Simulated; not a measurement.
Results of a calculation; reference values are marked as such.
All-electron atom: Es in [Rn] 5f10 7s1 7p2 (not the ground configuration). Code: a radial shooting solver on a logarithmic mesh with Libxc functionals. Model: Dirac Kohn-Sham, PBE, spin-unpolarised, spherical densities, finite nucleus; open shells fill j = l - 1/2 first; Fermi nuclear charge, rms radius 5.85 fm (estimated from 0.836 A^(1/3) + 0.57 fm).

Normalised radial functions P(r) = r R(r) (large component), r in bohr:

| r | 7p1/2 | 7p3/2 |
|---|---|---|
| 0.0005084 | 0.0025 | 0.0001 |
| 0.0008349 | 0.0039 | 0.0003 |
| 0.001382 | 0.0060 | 0.0008 |
| 0.002269 | 0.0093 | 0.0018 |
| 0.003727 | 0.0149 | 0.0042 |
| 0.00612 | 0.0238 | 0.0094 |
| 0.01013 | 0.0367 | 0.0195 |
| 0.01664 | 0.0493 | 0.0342 |
| 0.02732 | 0.0463 | 0.0449 |
| 0.04522 | 0.0021 | 0.0253 |
| 0.07426 | -0.0635 | -0.0363 |
| 0.1219 | -0.0301 | -0.0514 |
| 0.2002 | 0.0933 | 0.0592 |
| 0.3315 | -0.0244 | 0.0301 |
| 0.5443 | -0.1213 | -0.1237 |
| 0.8939 | 0.1709 | 0.0779 |
| 1.48 | 0.1184 | 0.1888 |
| 2.43 | -0.3330 | -0.1520 |
| 3.99 | -0.5275 | -0.4710 |
| 6.552 | -0.2883 | -0.3661 |
| 10.85 | -0.0535 | -0.1043 |
| 17.81 | -0.0023 | -0.0084 |

7p1/2: eigenvalue -2.843 eV, 5 radial nodes at r = 0.0459, 0.137, 0.315, 0.687, 1.71 bohr, <r> = 4.50 bohr, 90 % of the charge inside 6.70 bohr. 7p3/2 (empty): eigenvalue -1.852 eV, 5 radial nodes at r = 0.0568, 0.159, 0.358, 0.786, 2.03 bohr, <r> = 5.40 bohr, 90 % of the charge inside 8.05 bohr.

Run time: the calculation behind this needed 0.23 s (wall time) on one thread (processor not recorded).
